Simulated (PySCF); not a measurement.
Simulated characterisation data

Level of theory: GFN2-xTB structure, GIAO PBE0/pcSseg-1 shieldings, in PySCF (non-relativistic, no solvent model, fast rotation and ring inversion assumed for equivalent nuclei, a single conformation).

Shifts are taken against calculated references (same method and geometry level): TMS for 1H, 13C. Splittings of carbon signals by F and P are missing where no couplings were computed. Where no couplings were computed, multiplicities follow the n + 1 count of equivalent neighbours, and m marks all less simple cases (inequivalent or close neighbours, rings, F or P nearby). Shifts are as computed. Against solution values, carbons near 30 ppm lie about +3 ppm off and those near 130 ppm about +5 ppm. Of 1211 compounds with measured shifts, 218 miss one by over three times the rms of a fit or turn the order of signals round; such compounds aren't used in these exercises.

**1.** `C=C[P@]1(=O)C=CC(C)=C1`, C$_{7}$H$_{9}$OP. 1H NMR (500 MHz, computed): δ 7.16 (m, 1H), 6.72 (m, 1H), 6.69 (m, 1H), 6.36 (m, 1H), 5.89 (m, 1H), 5.88 (m, 1H), 2.08 (s, 3H). 13C{1H} NMR (computed): δ 158.4 (C), 149.5 (CH), 144.9 (CH2), 141.4 (CH), 138.0 (CH), 131.5 (CH), 22.3 (CH3).

**2.** 2,4-dimethyl-1-pentene (SMILES C=C(C)CC(C)C). 1H NMR (500 MHz, computed): δ 5.10 (m, 1H), 5.02 (m, 1H), 1.91 (d, 2H), 1.80 (s, 3H), 1.57 (m, 1H), 0.92 (d, 6H). 13C{1H} NMR (computed): δ 154.0, 118.7, 52.7, 29.2, 24.6, 24.2.

Timing: of two timed runs behind this (PBE0/pcSseg-1 NMR shielding; inputs of 18 to 21 atoms), the shorter took 38 s of wall time and the longer 53 s, on one thread of Arm Neoverse V2 or Intel Xeon Platinum 8259CL. The hosts were shared with other jobs.
